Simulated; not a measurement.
A set of 12 reactions (ligand exchange), with CCSD(T)/CBS values in kJ/mol:

| reaction | ΔE |
| --- | --- |
| `[CH3][GeH]([SiH3])[SH]` + H–F → `[CH3][GeH]([F])[SiH3]` + H₂S | -4.9 |
| `C[SiH2]C[SiH2]F` + HCl → `C[SiH2]Cl` + `C[SiH2]F` | -95.5 |
| `NB(F)[CH2][GeH3]` + `CC(O)=S` → `CC(=S)[O][GeH3]` + `CB(N)F` | -3.1 |
| `C[Se][GeH2][F]` + `O[SiH3]` → `[F][GeH2][O][SiH3]` + `C[SeH]` | 9.8 |
| `[F][Ge][F]` + CH₃SH → `C[S][Ge][F]` + H–F | 20.9 |
| `C[O][Zr]([NH2])([OH])[F]` + `C[SeH]` → `C[O][Zr]([OH])([F])[Se]C` + NH₃ | -45.2 |
| `B[BH][GeH3]` + HCl → `BBCl` + GeH₄ | -81.1 |
| `C=[N][GeH2][NH2]` + `[NH2][GeH2][OH]` → `[NH2][GeH2][O][GeH2][NH2]` + `C=N` | -53.1 |
| `[OH][Ga]([OH])[F]` + H–F → `[OH][Ga]([F])[F]` + H₂O | -16.3 |
| `C[SiH]([SiH3])[AsH2]` + `OB(Cl)CF` → `FCB(Cl)O[SiH3]` + `C[SiH2][AsH2]` | -93.2 |
| `CO[SiH](N)N` + HCl → `N[SiH](N)Cl` + CH₃OH | -0.3 |
| `BNCCN` + `CCO` → `BOCC` + `NCCN` | 10.8 |

Computed with an electronic-structure code on PBE0-D4/def2-TZVP structures; ΔE is electronic, products minus reactants. CBS: MP2 limit from def2 TZ/QZ plus the TZ coupled-cluster correction, frozen cores. This one scheme is used for every species. Functionals use def2-TZVPP. B3LYP here is the variant with VWN-RPA as its local correlation; programs differ in this. Elements past krypton have def2 core potentials. For As, Ga, Ge, Se, Zr outer-core shells are correlated without core-valence functions, which leaves a few kJ/mol of doubt a bond. Scalar relativity is left out up to krypton. One conformer a species, not always the lowest.

Question: Give the mean, mean absolute and largest difference (level minus CCSD(T)/CBS, kJ/mol) for: PBE-D4, r2SCAN-D4, PBE0-D4, ωB97M-V, PBE, PBE0, B3LYP, HF/def2-TZVPP, MP2/def2-TZVPP, HF/def2-QZVPP, SCS-MP2/def2-QZVPP, HF/CBS(def2), MP2/CBS(def2), CCSD/CBS(def2). (An estimate is asked.)

Answer: The calculation gave: 
| level | mean | mean absolute | largest |
| --- | --- | --- | --- |
| PBE-D4 | 3.9 | 6.9 | 27.7 |
| r2SCAN-D4 | -0.3 | 3.2 | -8.6 |
| PBE0-D4 | 2.6 | 5.2 | 19.7 |
| ωB97M-V | -0.4 | 3.8 | 12.3 |
| PBE | 3.5 | 7.7 | 25.6 |
| PBE0 | 2.2 | 5.9 | 17.6 |
| B3LYP | -1.7 | 7.2 | -19.8 |
| HF/def2-TZVPP | -8.8 | 15.9 | -29.6 |
| MP2/def2-TZVPP | -1.2 | 2.4 | -6.7 |
| HF/def2-QZVPP | -9.5 | 17.4 | -32.0 |
| SCS-MP2/def2-QZVPP | -3.1 | 5.0 | -12.1 |
| HF/CBS(def2) | -9.6 | 17.6 | -32.3 |
| MP2/CBS(def2) | -0.9 | 3.8 | 7.9 |
| CCSD/CBS(def2) | -0.4 | 2.1 | 5.2 |

The largest T1 diagnostic in the set is 0.017, for `CC(O)=S` (customary mark 0.02).

CCSD(T)/CBS is a level of theory with its own doubt, and the functionals carry their triple-zeta basis error, so these figures describe this set and don't rank the functionals.

Wall-clock times of runs on species here (2 to 14 atoms): PBE-D4/def2-TZVPP single point (43 runs), 0.2 to 16 s each on 2 to 4 threads, plus one NVIDIA H100 GPU for 4 of the runs; B97M-V/def2-TZVPP single point (33 runs), 0.45 to 28 s each on 2 to 4 threads, plus one NVIDIA H100 GPU for one of the runs; MP2/def2-QZVPP single point (33 runs), 4.3 to 69 s each on 2 to 4 threads, plus one NVIDIA H100 GPU for 4 of the runs; PBE0-D4/def2-TZVP vibrational analysis (33 runs), 0.8 s to 4.2 min each on 2 to 4 threads, plus one NVIDIA H100 GPU for one of the runs. They ran on various AMD EPYC, Arm Neoverse and Intel Xeon processors (where recorded). Some hosts and some GPUs were shared, and the program was a development build.
